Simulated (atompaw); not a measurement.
# Before and after: PAW (atompaw) potential for protactinium

* Element: Pa (Z = 91)
* Generator: atompaw 4.2.0.5
* Type: PAW
* Functional: PBE
* Relativity: scalar-relativistic
* Frozen core: [Xe] 4f14 5d10
* Valence charge: 13
* Reference configuration: 5f2 6s2 6p6 6d1 7s2 7p0
* Partial waves: 6s (bound); 7s (bound); 6p (bound); 7p (bound, empty); 6d (bound); 6d channel at 1.15 Ry; 5f (bound); 5f channel at 0.85 Ry
* Local potential: bessel scheme, radius 2.85 bohr
* Core correction: smooth core density matched at 1.95 bohr
* Augmentation charge: sinc compensation charge, radius 2.60 bohr; PAW radius 3.00 bohr; waves and projectors: bloechl

All-electron outer shells of the reference configuration (PBE, scalar-relativistic, ld1.x):

```csv
shell,level (eV),outermost node (bohr),outermost maximum (bohr)
5p,-196.92,0.41,0.71
5d,-93.11,0.43,0.82
6s,-45.67,0.80,1.39
6p,-22.40,0.91,1.65
7s,-4.16,1.79,3.54
6d,-2.37,1.10,2.46
5f,-2.35,0.45,1.11
7p,-1.16,2.27,5.02
```

Change: waves 6s (bound): rc 2.65 bohr; 7s (bound): rc 2.35 bohr; 6p (bound): rc 2.55 bohr; 7p (bound): rc 2.70 bohr; 6d (bound): rc 3.00 bohr; 6d channel at 1.15 Ry: rc 3.00 bohr; 5f (bound): rc 3.00 bohr; 5f channel at 0.85 Ry: rc 1.35 bohr; augmentation sinc compensation charge, radius 2.60 bohr; PAW radius 3.00 bohr; waves and projectors: modrrkj vanderbiltortho.

Cutoffs: the cutoffs (Ry, on a coarse ladder) from which the occupation-weighted sum of valence levels, in a spherical-Bessel basis at the reference potential, stays within 10 and 1 mRy of its value at 400 Ry; they do not see the model core or the augmentation charge, which bear on the density cutoff.

Question: What does the change do?

Answer: The potential gets softer (25 Ry and 35 Ry → 12 Ry and 21 Ry); the range in which the s phases agree narrows (upper end 4.1 → 3.0); the range in which the d phases agree narrows (upper end at the end of the scan → -0.2); neither file shows a bound ghost.

```tsv
quantity	base	changed
cutoff, loose	25 Ry	12 Ry
cutoff, tight	35 Ry	21 Ry
loose cutoff by channel (10 mRy a level)	s 12 Ry, p 12 Ry, d 8 Ry, f 21 Ry	s 6 Ry, p 8 Ry, d 8 Ry, f 12 Ry
bound ghosts	none	none
s: phases at 3.01 bohr within 0.05 rad from the reference energy up to (Ry; the scan ends near 5)	4.1	3.0
p: phases at 3.01 bohr within 0.05 rad from the reference energy up to (Ry; the scan ends near 5)	to the end of the scan	to the end of the scan
d: phases at 3.01 bohr within 0.05 rad from the reference energy up to (Ry; the scan ends near 5)	to the end of the scan	-0.2
f: phases at 3.01 bohr within 0.05 rad from the reference energy up to (Ry; the scan ends near 5)	4.9	n/a
lowest overlap eigenvalue by channel	s 0.36, p 0.52, d 0.70, f 1.00	s 0.45, p 0.85, d 0.98, f 0.14
```

 The cutoffs see the waves, projectors and local potential, not the compensation charge or the core.

Time and hardware: two timed runs behind this needed 25 s of wall time each, on one thread (processor not recorded).
